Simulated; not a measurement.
`CB(C)O[SiH3]` + `[O]=[Mo]([OH])(=[S])[Cl]` → `CB(Cl)O[SiH3]` + `[CH3][Mo](=[O])([OH])=[S]`  (redistribution)

Computed with an electronic-structure code on PBE0-D4/def2-TZVP structures; ΔE is electronic, products minus reactants. CCSD(T)/CBS adds triple-zeta CCSD(T) − MP2 to the extrapolated MP2 energy (def2 sets, frozen cores). DFT in def2-TZVPP. def2 core potentials past Kr. For Mo outer-core shells are correlated without core-valence functions, which leaves a few kJ/mol of doubt a bond. Each species was taken in one conformer, which may not be the lowest.

| level | ΔE (eV) |
| --- | --- |
| BLYP-D4 | 0.39 |
| BLYP | 0.40 |
| MP2/def2-SVP | 0.44 |
| HF/CBS(def2) | 0.24 |

Problem. What does CCSD(T)/CBS give? (Best estimate.)

Solution. Computed: +0.30 eV. The listed levels differ from it by 0.09, 0.10, 0.14, -0.06 eV.

Largest T1 diagnostic among the species: 0.025, so the coupled-cluster value is less sure than usual.

Leaving LDA and LC-ωPBE aside and taking each functional with its dispersion term where it has one, the values, not all of them listed here, spread over 0.14 eV, from ωB97M-V to B97M-V. From r2SCAN to r2SCAN0 (25 % exact exchange), in def2-TZVPP and without D4, ΔE moves by −0.05 eV.

CCSD(T)/CBS has its own doubt, a few kJ/mol and more with outer-core shells, so smaller differences from it don't rank the levels.

Wall times of runs on species here (6 to 14 atoms): LC-wPBE/def2-TZVPP single point, 3 s; CCSD(T)/def2-SVP single point (4 runs), 6 to 15 s each; wB97M-V/def2-TZVPP single point (4 runs), 13 to 23 s each; CCSD(T)/def2-TZVPP single point (4 runs), 2.9 to 7.3 min each. They ran on 4 threads of Arm Neoverse V1 (where recorded). Some hosts were shared, so the times are rough. The program was a development build.
